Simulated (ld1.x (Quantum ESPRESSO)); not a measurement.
**Pseudopotential generation for americium: TM semilocal, LDA (PZ), scalar-relativistic.**

ld1.x (Quantum ESPRESSO) 7.5 was run on this input:

```
&input
   title='Am', zed=95., rel=1, dft='PZ', iswitch=3,
   config='[Rn] 5f7 6d1 7s1 7p0',
   nld=4, rlderiv=3.75, eminld=-6.0, emaxld=5.0, deld=0.02
 /
 &inputp
   pseudotype=1, tm=.true., lloc=0,
   nlcc=.true.,
   file_pseudopw='Am.pp', file_wfcaegen='ae.wfc', file_wfcncgen='nc.wfc'
 /
4
6P  2  1   6.00   0.00  2.30  2.30  0.0
6D  3  2   1.00   0.00  3.45  3.45  0.0
5F  4  3   7.00   0.00  1.50  1.50  0.0
6S  1  0   2.00   0.00  2.25  2.25  0.0
 &test
   configts(1)='5f7 6s2 6p6 6d1 7s1 7p0'
 /
```

Command:

```bash
ld1.x < Am.in > Am.out
```

The program printed (shortened: banner, matrices, multipoles, cross overlaps and the repeated all-electron block are left out):

```
Program LD1 v.7.5
     --------------------------- All-electron run ----------------------------

     Am
     scalar relativistic calculation

     atomic number is 95.00
     dft =PZ   lsd =0 sic =0 latt =0  beta=0.20 tr2=1.0E-14
     Exchange-correlation= PZ
                           (   1   1   0   0   0   0   0)
     mesh =1293 r(mesh) =  99.09937 a.u. xmin = -7.00 dx = 0.01250
     1 Ry =  13.60569312 eV, c = 137.03599908

     n l     nl                  e(Ry)          e(Ha)          e(eV)
     1 0     1S 1( 2.00)     -9229.1236     -4614.5618   -125568.6237
     2 0     2S 1( 2.00)     -1747.0321      -873.5161    -23769.5831
     2 1     2P 1( 6.00)     -1433.4798      -716.7399    -19503.4862
     3 0     3S 1( 2.00)      -445.5326      -222.7663     -6061.7794
     3 1     3P 1( 6.00)      -359.2516      -179.6258     -4887.8667
     4 0     4S 1( 2.00)      -115.5056       -57.7528     -1571.5332
     4 1     4P 1( 6.00)       -87.3790       -43.6895     -1188.8521
     3 2     3D 1(10.00)      -288.3773      -144.1886     -3923.5730
     5 0     5S 1( 2.00)       -25.9427       -12.9713      -352.9682
     5 1     5P 1( 6.00)       -17.0776        -8.5388      -232.3523
     4 2     4D 1(10.00)       -60.4692       -30.2346      -822.7253
     6 0     6S 1( 2.00)        -3.7181        -1.8591       -50.5878
     5 2     5D 1(10.00)        -8.1424        -4.0712      -110.7830
     4 3     4F 1(14.00)       -32.3900       -16.1950      -440.6883
     6 1     6P 1( 6.00)        -1.6595        -0.8298       -22.5788
     5 3     5F 1( 7.00)        -0.1654        -0.0827        -2.2507
     6 2     6D 1( 1.00)        -0.0862        -0.0431        -1.1726
     7 0     7S 1( 1.00)        -0.2902        -0.1451        -3.9487
     7 1     7P 1( 0.00)        -0.0756        -0.0378        -1.0291

     final scf error:  5.5E-15 reached in  35 iterations

     Etot =  -60750.786866 Ry,  -30375.393433 Ha, -826556.563081 eV

     Ekin =   72582.372293 Ry,   36291.186146 Ha,  987533.483552 eV
     Encl = -154879.588784 Ry,  -77439.794392 Ha,-2107244.156005 eV
     Eh   =   22517.928264 Ry,   11258.964132 Ha,  306372.021722 eV
     Exc  =    -971.498639 Ry,    -485.749319 Ha,  -13217.912350 eV

     normalization and overlap integrals

     s(1S/1S) =  1.000000  <r> =   0.0130  <r2> =    0.0002  r(max) =   0.0076
     s(2S/2S) =  1.000000  <r> =   0.0545  <r2> =    0.0035  r(max) =   0.0460
     s(2P/2P) =  1.000000  <r> =   0.0513  <r2> =    0.0032  r(max) =   0.0396
     s(3S/3S) =  1.000000  <r> =   0.1409  <r2> =    0.0227  r(max) =   0.1298
     s(3P/3P) =  1.000000  <r> =   0.1459  <r2> =    0.0247  r(max) =   0.1331
     s(4S/4S) =  1.000000  <r> =   0.3040  <r2> =    0.1043  r(max) =   0.2890
     s(4P/4P) =  1.000000  <r> =   0.3291  <r2> =    0.1229  r(max) =   0.3115
     s(3D/3D) =  1.000000  <r> =   0.1329  <r2> =    0.0206  r(max) =   0.1090
     s(5S/5S) =  1.000000  <r> =   0.6253  <r2> =    0.4370  r(max) =   0.5967
     s(5P/5P) =  1.000000  <r> =   0.7063  <r2> =    0.5599  r(max) =   0.6677
     s(4D/4D) =  1.000000  <r> =   0.3407  <r2> =    0.1335  r(max) =   0.3154
     s(6S/6S) =  1.000000  <r> =   1.3841  <r2> =    2.1431  r(max) =   1.2632
     s(5D/5D) =  1.000000  <r> =   0.8241  <r2> =    0.7715  r(max) =   0.7472
     s(4F/4F) =  1.000000  <r> =   0.3339  <r2> =    0.1301  r(max) =   0.2715
     s(6P/6P) =  1.000000  <r> =   1.7502  <r2> =    3.4646  r(max) =   1.5237
     s(5F/5F) =  1.000000  <r> =   1.3776  <r2> =    2.4830  r(max) =   0.9595
     s(6D/6D) =  1.000000  <r> =   3.8590  <r2> =   18.8306  r(max) =   2.5121
     s(7S/7S) =  1.000000  <r> =   4.0903  <r2> =   19.0486  r(max) =   3.4336
     s(7P/7P) =  1.000000  <r> =   6.4809  <r2> =   48.5593  r(max) =   5.2521

     ------------------------ End of All-electron run ------------------------

     --------------------- Generating NC pseudopotential ---------------------

      Generating local pot.: lloc=0, matching radius rcloc =   2.2500

      Computing core charge for nlcc:

       r > 1.00 : true rho core
       r < 1.00 : rho core = a sin(br)/r    a=  31.81  b=   2.66

      Integrated core pseudo-charge :  16.82

      Wfc   6P  rcut= 2.273  Using Troullier-Martins method

      Wfc   6D  rcut= 3.477  Using Troullier-Martins method

      Wfc   5F  rcut= 1.486  Using Troullier-Martins method

     ------------------- End of pseudopotential generation -------------------

     Computing logarithmic derivative in   3.77120

       Warning: n=3, l=1 expected 1 nodes, found 0
       Setting wfc to zero for this iteration
       (This warning will only be printed once per wavefunction)

     Computing logarithmic derivative in   3.77120
     Computing the partial wave expansion
       no projector for channel:   0
     R is outside the sphere for l=    1 j= 0.00
     R is outside the sphere for l=    2 j= 0.00
     R is outside the sphere for l=    3 j= 0.00

     ---------------------- Testing the pseudopotential ----------------------

     Am
     scalar relativistic calculation

     atomic number is 95.00   valence charge is 17.00
     dft =PZ   lsd =0 sic =0 latt =0  beta=0.20 tr2=1.0E-14
     mesh =1293 r(mesh) =  99.09937 xmin = -7.00 dx = 0.01250

     n l     nl             e AE (Ry)        e PS (Ry)    De AE-PS (Ry)
     4 3     5F   1( 7.00)       -0.16543       -0.14801       -0.01741  !
     1 0     6S   1( 2.00)       -3.71813       -3.70068       -0.01745  !
     2 1     6P   1( 6.00)       -1.65951       -1.64637       -0.01313  !
     3 2     6D   1( 1.00)       -0.08618       -0.08102       -0.00516  !
     2 0     7S   1( 1.00)       -0.29022       -0.39986        0.10964  !
     3 1     7P   1( 0.00)       -0.07564       -0.07564        0.00000

     eps = 9.1E-15  iter = 42

     Etot =  -60750.786866 Ry,  -30375.393433 Ha, -826556.563081 eV
     Etotps =  -204.309666 Ry,    -102.154833 Ha,   -2779.774623 eV

     Ekin =     106.010848 Ry,      53.005424 Ha,    1442.351067 eV
     Encl =    -348.600487 Ry,    -174.300244 Ha,   -4742.951251 eV
     Ehrt =     154.446661 Ry,      77.223330 Ha,    2101.353868 eV
     Ecxc =     -60.206990 Ry,     -30.103495 Ha,    -819.157825 eV
     (Ecc =     -34.484724 Ry,     -17.242362 Ha,    -469.188566 eV)
     Epseu=     -55.959698 Ry,     -27.979849 Ha,    -761.370483 eV

     ---------------------- End of pseudopotential test ----------------------
```

The potential misses its own reference levels by up to 1.5 eV, so it is not fit for use. ld1.x takes every shell without a wave as core, so the model core holds the 7s electrons as well and exchange and correlation see them twice. This cancels in the reference configuration, but the file is broken for other ones, and its errors say nothing about a proper core correction.

Generation and configuration tests took about 4.3 s on one core of a shared server CPU.

Transferability test of the new file with ld1.x, input:

```
&input
   title='Am', zed=95., rel=1, dft='PZ', iswitch=2,
   config='[Rn] 5f7 6d1 7s1 7p0'
 /
 &test
   file_pseudo='Am.pp', nconf=10,
   configts(1)='5f7 6s2 6p6 6d1 7s1 7p0',
   configts(2)='5f7 6s2 6p6 6d0 7s2 7p0',
   configts(3)='5f7 6s2 6p6 6d0 7s1 7p0',
   configts(4)='5f7 6s2 6p6 6d0 7s0 7p0',
   configts(5)='5f6 6s2 6p6 6d1 7s1 7p0',
   configts(6)='5f8 6s2 6p6 6d0 7s0 7p0',
   configts(7)='5f7 6s2 6p6 6d0 7s0 7p2',
   configts(8)='5f7 6s2 6p6 6d0 7s1.5 7p0',
   configts(9)='5f7 6s2 6p6 6d1 7s1 7p0', lsdts(9)=1,
   configts(10)='5f7 6s2 6p6 6d0 7s2 7p0', lsdts(10)=1
 /
```

```bash
ld1.x < Am.test.in > Am.test.out
```

Pseudopotential blocks of its output, shortened (energy terms left out; the distinct warnings before each block abridged to one line each):

```
     Warning: n=3, l=1 expected 1 nodes, found 0
     ---------------------- Testing the pseudopotential ----------------------

     n l     nl             e AE (Ry)        e PS (Ry)    De AE-PS (Ry)
     4 3     5F   1( 7.00)       -0.16543       -0.14801       -0.01741  !
     1 0     6S   1( 2.00)       -3.71813       -3.70068       -0.01745  !
     2 1     6P   1( 6.00)       -1.65951       -1.64637       -0.01313  !
     3 2     6D   1( 1.00)       -0.08618       -0.08102       -0.00516  !
     2 0     7S   1( 1.00)       -0.29022       -0.39986        0.10964  !
     3 1     7P   1( 0.00)       -0.07564       -0.07564        0.00000

     eps = 3.2E-15  iter = 27

     Etot =  -60750.786866 Ry,  -30375.393433 Ha, -826556.563081 eV
     Etotps =  -204.309668 Ry,    -102.154834 Ha,   -2779.774650 eV

     ---------------------- End of pseudopotential test ----------------------

          Warning: convergence not achieved
     Warning: n=1, l=0 expected 0 nodes, found 1
     Warning: n=2, l=0 expected 1 nodes, found 0
     Warning: n=2, l=1 expected 0 nodes, found 1
     ---------------------- Testing the pseudopotential ----------------------

     n l     nl             e AE (Ry)        e PS (Ry)    De AE-PS (Ry)
     4 3     5F   1( 7.00)       -0.19725       -0.00000       -0.19725  !
     1 0     6S   1( 2.00)       -3.75350       -0.00000       -3.75350  !
     2 1     6P   1( 6.00)       -1.69240       -0.00000       -1.69240  !
     3 2     6D   1( 0.00)       -0.09952       -0.09952        0.00000
     2 0     7S   1( 2.00)       -0.29937       -0.00007       -0.29930  !
     3 1     7P   1( 0.00)       -0.07355       -0.07448        0.00093

     eps = 5.9E-03  iter =201

     Etot =  -60750.988905 Ry,  -30375.494453 Ha, -826559.311963 eV
     Etotps =   -98.234779 Ry,     -49.117389 Ha,   -1336.552251 eV
     dEtot_ae =      -0.202039 Ry
     dEtot_ps =     106.074890 Ry,   Delta E=    -106.276929 Ry

     ---------------------- End of pseudopotential test ----------------------

          ---------------------- Testing the pseudopotential ----------------------

     n l     nl             e AE (Ry)        e PS (Ry)    De AE-PS (Ry)
     4 3     5F   1( 7.00)       -0.66400       -0.64704       -0.01696  !
     1 0     6S   1( 2.00)       -4.22470       -4.20645       -0.01825  !
     2 1     6P   1( 6.00)       -2.16313       -2.15412       -0.00901  !
     3 2     6D   1( 0.00)       -0.51480       -0.51757        0.00277
     2 0     7S   1( 1.00)       -0.68631       -0.83908        0.15277  !
     3 1     7P   1( 0.00)       -0.38350       -0.38350        0.00000

     eps = 5.8E-15  iter = 16

     Etot =  -60750.500412 Ry,  -30375.250206 Ha, -826552.665668 eV
     Etotps =  -204.024362 Ry,    -102.012181 Ha,   -2775.892865 eV
     dEtot_ae =       0.286455 Ry
     dEtot_ps =       0.285306 Ry,   Delta E=       0.001149 Ry

     ---------------------- End of pseudopotential test ----------------------

          ---------------------- Testing the pseudopotential ----------------------

     n l     nl             e AE (Ry)        e PS (Ry)    De AE-PS (Ry)
     4 3     5F   1( 7.00)       -1.19761       -1.27379        0.07618  !
     1 0     6S   1( 2.00)       -4.76478       -4.83834        0.07357  !
     2 1     6P   1( 6.00)       -2.69960       -2.76882        0.06922  !
     3 2     6D   1( 0.00)       -0.98330       -1.05078        0.06748  !
     2 0     7S   1( 0.00)       -1.09755       -0.59620       -0.50135  !
     3 1     7P   1( 0.00)       -0.71118       -0.71118        0.00000

     eps = 5.8E-15  iter = 11

     Etot =  -60749.608194 Ry,  -30374.804097 Ha, -826540.526426 eV
     Etotps =  -202.926778 Ry,    -101.463389 Ha,   -2760.959468 eV
     dEtot_ae =       1.178672 Ry
     dEtot_ps =       1.382890 Ry,   Delta E=      -0.204218 Ry

     ---------------------- End of pseudopotential test ----------------------

          ---------------------- Testing the pseudopotential ----------------------

     n l     nl             e AE (Ry)        e PS (Ry)    De AE-PS (Ry)
     4 3     5F   1( 6.00)       -0.92106       -0.88615       -0.03491  !
     1 0     6S   1( 2.00)       -4.46076       -4.43698       -0.02378  !
     2 1     6P   1( 6.00)       -2.34433       -2.32317       -0.02116  !
     3 2     6D   1( 1.00)       -0.59716       -0.58980       -0.00736  !
     2 0     7S   1( 1.00)       -0.73783       -0.92537        0.18753  !
     3 1     7P   1( 0.00)       -0.41147       -0.41147        0.00000

     eps = 4.5E-15  iter = 22

     Etot =  -60750.262485 Ry,  -30375.131243 Ha, -826549.428514 eV
     Etotps =  -203.813450 Ry,    -101.906725 Ha,   -2773.023251 eV
     dEtot_ae =       0.524381 Ry
     dEtot_ps =       0.496219 Ry,   Delta E=       0.028162 Ry

     ---------------------- End of pseudopotential test ----------------------

          ---------------------- Testing the pseudopotential ----------------------

     n l     nl             e AE (Ry)        e PS (Ry)    De AE-PS (Ry)
     4 3     5F   1( 8.00)       -0.37790       -0.44027        0.06237  !
     1 0     6S   1( 2.00)       -3.94068       -3.99680        0.05612  !
     2 1     6P   1( 6.00)       -1.92748       -1.98474        0.05725  !
     3 2     6D   1( 0.00)       -0.38888       -0.44060        0.05172  !
     2 0     7S   1( 0.00)       -0.58999       -0.24919       -0.34080  !
     3 1     7P   1( 0.00)       -0.31833       -0.31833        0.00000

     eps = 3.4E-15  iter = 18

     Etot =  -60750.379146 Ry,  -30375.189573 Ha, -826551.015772 eV
     Etotps =  -203.766506 Ry,    -101.883253 Ha,   -2772.384553 eV
     dEtot_ae =       0.407720 Ry
     dEtot_ps =       0.543162 Ry,   Delta E=      -0.135442 Ry

     ---------------------- End of pseudopotential test ----------------------

          BEWARE! Errors in PS-KS equations
     ---------------------- Testing the pseudopotential ----------------------

     n l     nl             e AE (Ry)        e PS (Ry)    De AE-PS (Ry)
     4 3     5F   1( 7.00)       -0.41945       -1.27379        0.85434  !
     1 0     6S   1( 2.00)       -3.98215       -4.83834        0.85619  !
     2 1     6P   1( 6.00)       -1.91885       -2.76882        0.84997  !
     3 2     6D   1( 0.00)       -0.26432       -0.23902       -0.02530  !
     2 0     7S   1( 0.00)       -0.43557       -0.30724       -0.12833  !
     3 1     7P   1( 2.00)       -0.16874       -0.16874        0.00000

     eps = 5.5E-15  iter = 20

     Etot =  -60750.497950 Ry,  -30375.248975 Ha, -826552.632178 eV
     Etotps =  -203.264249 Ry,    -101.632124 Ha,   -2765.550991 eV
     dEtot_ae =       0.288916 Ry
     dEtot_ps =       1.045420 Ry,   Delta E=      -0.756504 Ry

     ---------------------- End of pseudopotential test ----------------------

          ---------------------- Testing the pseudopotential ----------------------

     n l     nl             e AE (Ry)        e PS (Ry)    De AE-PS (Ry)
     4 3     5F   1( 7.00)       -0.42075       -0.36713       -0.05363  !
     1 0     6S   1( 2.00)       -3.97900       -3.92393       -0.05507  !
     2 1     6P   1( 6.00)       -1.91801       -1.87618       -0.04183  !
     3 2     6D   1( 0.00)       -0.29811       -0.27792       -0.02019  !
     2 0     7S   1( 1.50)       -0.48697       -0.59877        0.11180  !
     3 1     7P   1( 0.00)       -0.22175       -0.22175        0.00000

     eps = 8.6E-15  iter = 28

     Etot =  -60750.793079 Ry,  -30375.396540 Ha, -826556.647612 eV
     Etotps =  -204.383137 Ry,    -102.191568 Ha,   -2780.774235 eV
     dEtot_ae =      -0.006213 Ry
     dEtot_ps =      -0.073468 Ry,   Delta E=       0.067255 Ry

     ---------------------- End of pseudopotential test ----------------------

          ---------------------- Testing the pseudopotential ----------------------

     n l     nl             e AE (Ry)        e PS (Ry)    De AE-PS (Ry)
     4 3     5F   1( 7.00)       -0.22315       -0.20827       -0.01488  !
     1 0     6S   1( 1.00)       -3.77760       -3.75803       -0.01958  !
     2 1     6P   1( 3.00)       -1.70478       -1.69438       -0.01040  !
     3 2     6D   1( 1.00)       -0.10834       -0.09969       -0.00865  !
     2 0     7S   1( 1.00)       -0.31131       -0.41992        0.10861  !
     3 1     7P   1( 0.00)       -0.08416       -0.08416        0.00000
     4 3     5F   2( 0.00)        0.00122        0.00037        0.00086
     1 0     6S   2( 1.00)       -3.52441       -3.48616       -0.03825  !
     2 1     6P   2( 3.00)       -1.50106       -1.47120       -0.02987  !
     3 2     6D   2( 0.00)       -0.00469       -0.00609        0.00141
     2 0     7S   2( 0.00)       -0.20766       -0.06230       -0.14536  !
     3 1     7P   2( 0.00)       -0.03090       -0.03090        0.00000

     eps = 8.3E-15  iter = 29

     Etot =  -60751.271352 Ry,  -30375.635676 Ha, -826563.154849 eV
     Etotps =  -204.842054 Ry,    -102.421027 Ha,   -2787.018131 eV
     dEtot_ae =      -0.484486 Ry
     dEtot_ps =      -0.532386 Ry,   Delta E=       0.047900 Ry

     ---------------------- End of pseudopotential test ----------------------

          BEWARE! Errors in PS-KS equations
     ---------------------- Testing the pseudopotential ----------------------

     n l     nl             e AE (Ry)        e PS (Ry)    De AE-PS (Ry)
     4 3     5F   1( 7.00)       -0.27255       -0.72866        0.45611  !
     1 0     6S   1( 1.00)       -3.83280       -4.28521        0.45241  !
     2 1     6P   1( 3.00)       -1.75380       -2.22073        0.46693  !
     3 2     6D   1( 0.00)       -0.11932       -0.15511        0.03579  !
     2 0     7S   1( 1.00)       -0.31066       -0.86854        0.55788  !
     3 1     7P   1( 0.00)       -0.07724       -0.07724        0.00000
     4 3     5F   2( 0.00)       -0.03505       -0.04557        0.01052  !
     1 0     6S   2( 1.00)       -3.58775       -4.01710        0.42935  !
     2 1     6P   2( 3.00)       -1.56989       -2.00650        0.43661  !
     3 2     6D   2( 0.00)       -0.06762       -0.03100       -0.03663  !
     2 0     7S   2( 1.00)       -0.27978       -0.00104       -0.27874  !
     3 1     7P   2( 0.00)       -0.06848       -0.06848        0.00000

     eps = 5.9E-15  iter = 27

     Etot =  -60751.407268 Ry,  -30375.703634 Ha, -826565.004074 eV
     Etotps =  -204.530637 Ry,    -102.265318 Ha,   -2782.781077 eV
     dEtot_ae =      -0.620402 Ry
     dEtot_ps =      -0.220968 Ry,   Delta E=      -0.399433 Ry

     ---------------------- End of pseudopotential test ----------------------
```
